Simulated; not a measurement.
Correlation energies from several functionals, in hartree. Species: Sb [Kr] 4d10 5s2 5p3; No2+ [Rn] 5f14; Kr [Kr]; Ir4+ [Xe] 4f14 5d5; Rf4+ [Rn] 5f14. All-electron calculation, non-relativistic Kohn-Sham, exchange-only LDA, spin-polarised, spherical densities, point nucleus. Program: a radial shooting solver on a logarithmic mesh with Libxc functionals. Every spin shell is full or empty, so the densities are truly spherical. Functionals are evaluated on that one density, not self-consistently.

functional       Sb     No2+       Kr     Ir4+     Rf4+
PW92        -4.8305  -10.910  -3.2661  -7.7134  -11.042
VWN5        -4.8520  -10.952  -3.2807  -7.7459  -11.085
PZ          -4.8274  -10.923  -3.2643  -7.7130  -11.056
Wigner      -2.6476  -5.4569  -1.9076  -3.8756  -5.4700
PBE         -2.6985  -6.5798  -1.7604  -4.5008  -6.6505
LYP         -2.5528  -5.6076  -1.7486  -3.9831  -5.6488
P86         -3.0616  -7.3559  -2.0028  -5.0533  -7.4358
PW91        -2.9155  -7.0359  -1.9080  -4.8380  -7.1152
OP (B88)    -2.4732  -5.5375  -1.6875  -3.9037  -5.5856
TPSS        -2.6986  -6.5760  -1.7640  -4.4969  -6.6471
Tao-Mo      -2.6053  -6.4634  -1.6817  -4.3980  -6.5349

Timing: 5 timed runs behind this took 0.25 to 0.49 s of wall time each (median 0.4 s), on one thread (processor not recorded).
